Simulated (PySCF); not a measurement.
Run record: excited-state job, `CN(C)C1[N](C)[In]([CH3])([CH3])<-[N]=1C` (InMe2(guanMe)).

Computed with TDDFT PBE0/def2-SVPD, vertical, gas phase, core orbitals frozen in the response, def2 core potentials past Kr (PySCF 2.14.0, density-fitted response routines). Geometry: PBE0-D3(BJ)/def2-SVP. The input is one job of a driver script: a line of settings, then coordinates in Å.

Command:
```bash
OMP_NUM_THREADS=2 python probes_run.py task.json out
```

Input:
```
{"job": {"kind": "uv", "xc": "PBE0", "basis": "def2-SVPD", "ip": false, "nstates": 10}, "charge": 0, "multiplicity": 1}
In     1.743595     0.019953     1.246765
C      1.303668     0.139190     3.362619
H      0.222425     0.282231     3.503557
H      1.837426     0.976899     3.836044
H      1.603509    -0.788164     3.873429
C      3.618972    -0.091692     0.173141
H      3.420174    -0.231084    -0.899290
H      4.233771    -0.930760     0.531908
H      4.197366     0.835150     0.304541
N      0.138620     1.125557     0.141251
C     -0.617508     2.329645     0.345407
C     -0.416604    -0.004719    -0.298816
N     -1.540645    -0.018012    -1.096951
C     -1.754963     0.978180    -2.112894
C     -2.554283    -1.029199    -0.952072
N      0.198543    -1.121573     0.092673
C      0.160307    -2.333082    -0.678522
H     -1.703027     2.139113     0.425680
H     -0.473846     3.078015    -0.456697
H     -0.302743     2.814074     1.284143
H     -0.845828     1.578039    -2.240700
H     -1.977410     0.490709    -3.079258
H     -2.594225     1.658931    -1.878764
H     -2.366323    -1.613478    -0.043262
H     -2.597671    -1.722762    -1.812138
H     -3.547821    -0.556341    -0.851535
H      1.155236    -2.807493    -0.677857
H     -0.545276    -3.085427    -0.278160
H     -0.114959    -2.154067    -1.733693
```

Output:
```
coarse grid: 104208 points
cycle   1  E = -627.6791186765  dE = -1.767e+01  |g| = 3.185e+00  |ddm| = 2.125e+01
cycle   2  E = -519.1410209188  dE =  1.085e+02  |g| = 1.391e+01  |ddm| = 7.377e+01
cycle   3  E = -630.7572291046  dE = -1.116e+02  |g| = 1.269e+00  |ddm| = 7.363e+01
cycle   4  E = -630.9849373274  dE = -2.277e-01  |g| = 8.195e-01  |ddm| = 3.164e+00
cycle   5  E = -631.1404692278  dE = -1.555e-01  |g| = 1.716e-01  |ddm| = 1.467e+00
cycle   6  E = -631.1473999563  dE = -6.931e-03  |g| = 7.676e-02  |ddm| = 4.475e-01
cycle   7  E = -631.1488549239  dE = -1.455e-03  |g| = 2.095e-02  |ddm| = 1.760e-01
cycle   8  E = -631.1489315034  dE = -7.658e-05  |g| = 1.219e-02  |ddm| = 5.069e-02
cycle   9  E = -631.1489628748  dE = -3.137e-05  |g| = 3.537e-03  |ddm| = 2.062e-02
cycle  10  E = -631.1489657013  dE = -2.826e-06  |g| = 9.214e-04  |ddm| = 6.439e-03
final grid: 222176 points
cycle  11  E = -631.1490494757  dE = -6.219e-08  |g| = 1.469e-03  |ddm| = 2.189e-02
cycle  12  E = -631.1490484010  dE =  1.075e-06  |g| = 2.626e-03  |ddm| = 5.506e-03
cycle  13  E = -631.1490499776  dE = -1.577e-06  |g| = 2.607e-04  |ddm| = 3.563e-03
cycle  14  E = -631.1490499937  dE = -1.610e-08  |g| = 4.523e-05  |ddm| = 3.851e-04
cycle  15  E = -631.1490499941  dE = -4.054e-10  |g| = 1.821e-05  |ddm| = 9.479e-05
converged SCF energy = -631.1490499941

Static polarisability (au): isotropic 150.294, principal 132.949 148.962 168.972

Singlet excitations
state   eV       nm        f      main configurations
  1   5.0356    246.2   0.00000   H->L 0.97
  2   5.3383    232.3   0.01115   H->L+1 0.93
  3   5.6119    220.9   0.04503   H-1->L 0.86
  4   5.6259    220.4   0.00029   H->L+2 0.96
  5   5.8888    210.5   0.12642   H->L+3 0.82
  6   5.9273    209.2   0.00495   H-1->L+1 0.80, H-2->L+1 0.14
  7   5.9829    207.2   0.06120   H-1->L+2 0.54, H-2->L 0.35
  8   6.2141    199.5   0.01290   H-2->L 0.56, H-1->L+2 0.27
  9   6.2226    199.2   0.19281   H-1->L+3 0.87
 10   6.2849    197.3   0.03155   H->L+4 0.78, H->L+5 0.09

Triplet excitations (Tamm-Dancoff, eV): 4.5746 4.9752 5.2173 5.3285
```

The SCF starts on a coarse grid where the log names one; the energy can jump when the final grid takes over, and dE then counts from the start density on the new grid. H and L stand for HOMO and LUMO; the number after each pair is its weight.

Task: Give the mean polarisability as a volume in Å³, and the ratio of the largest to the smallest principal value.

Result: 150.294 au × 0.148185 = 22.27 Å³; 168.972/132.949 = 1.27.

Summary of the converged run: HOMO -5.96 eV, LUMO 0.01 eV; lowest singlet 5.04 eV; lowest triplet 4.57 eV (Tamm–Dancoff); mean polarisability 150.3 au.

Atoms past krypton carry effective core potentials; spin–orbit coupling is left out.

The run took 2.6 min wall, 5.7 min CPU (with the writing of density and orbital grids) on 2 threads, Intel Xeon Platinum 8259CL at 2.50 GHz (x86_64), shared host with 96 logical CPUs at a one-minute load of 15, and the process peaked at 2.7 GiB of memory.

One conformer stands for the species.
Labels such as C1 count atoms from 1, the log's own numbers from 0.
